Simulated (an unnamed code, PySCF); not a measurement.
HBF, charge +1, singlet, geometry from GFN2-xTB (a state made from the parent by changing its charge). Base run: CASSCF(4,5)/6-31G in PySCF.

Input for PySCF:
```python
from pyscf import gto, scf, mcscf
import numpy

mol = gto.M(
    atom='''
B    -0.000000   -0.000000   -0.640345
F     0.000000    0.000000    0.557288
H    -0.000000   -0.000000   -1.813872
''',
    basis='6-31g',
    charge=1,
    spin=0,
    verbose=4,
)

mf = scf.RHF(mol)
mf.kernel()
mc = mcscf.CASSCF(mf, 5, 4)
mc.fix_spin_(ss=0.0)
mc.kernel()
occ = numpy.linalg.eigvalsh(mc.fcisolver.make_rdm1(mc.ci, mc.ncas, mc.nelecas))[::-1]
ss = mc.fcisolver.spin_square(mc.ci, mc.ncas, mc.nelecas)[0]
print('natural occupations', occ.round(4), ' <S^2>', round(ss, 4))
```

Programs used: unnamed code, PySCF; a row that names a program was run with it.

Variants of this job, named by their change:

```csv
change,ΔE vs base (mEh),natural occupations,<S^2> of the state
base,0.000,1.99 1.98 0.02 0.01 0.00,0.00
orbitals = fixed (CASCI); correction = SC-NEVPT2,-143.8,2.00 1.99 0.01 0.00 0.00,0.00
state_average = 2 states,3.374,-,-
"active space = 8 electrons, 8 orbitals",-89.005,1.98 1.98 1.98 1.98 0.02 0.02 0.02 0.01,0.00
"active space = 6 electrons, 4 orbitals",(withheld),(withheld),0.00
"active space = 6 electrons, 8 orbitals",-76.692,1.98 1.98 1.97 0.02 0.02 0.02 0.00 0.00,0.00
code = unnamed,-22.407,-,-
"active space = 2 electrons, 3 orbitals",(withheld),(withheld),0.00
start = MP2 natural orbitals,-21.942,1.98 1.98 0.02 0.02 0.00,0.00
orbitals = fixed (CASCI),(withheld),2.00 1.99 0.01 0.00 0.00,0.00
solver = newton,0.000,1.99 1.98 0.02 0.01 0.00,0.00
```

Fill in the missing entries.


- active space = 6 electrons, 4 orbitals, ΔE vs base (mEh): 15.522
- active space = 6 electrons, 4 orbitals, natural occupations: 2.00 2.00 1.99 0.01
- active space = 2 electrons, 3 orbitals, ΔE vs base (mEh): 25.022
- active space = 2 electrons, 3 orbitals, natural occupations: 1.99 0.01 0.01
- orbitals = fixed (CASCI), ΔE vs base (mEh): 22.307

Active orbitals are taken around the Fermi level unless the row says otherwise; CASSCF can end in different local minima, and two programs can end on different orbitals. State-averaged rows give the lowest state.
